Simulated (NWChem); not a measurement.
```
                   SMILES   formula  geometry optimised at
-  ----------------------  --------  ---------------------
A     [CH3][Al]([F])[CH3]   C2H6AlF          PBE0/def2-SVP
B  [F][Zr]([F])([SH])[SH]  ZrH2S2F2          PBE0/def2-SVP
C      [Sb]([F])([F])[OH]    SbHOF2          PBE0/def2-SVP
D                  CB(C)F    C2H6BF          PBE0/def2-SVP
```

Problem. Rank by vertical ionisation energy (ΔSCF), lowest first, as NWChem gives it at PBE/def2-SVP; def2 core potentials past Kr. Flexible species stand in one conformer each, which need not be the lowest.

Solution. B (9.37 eV), A (9.73 eV), D (10.56 eV), C (11.05 eV)
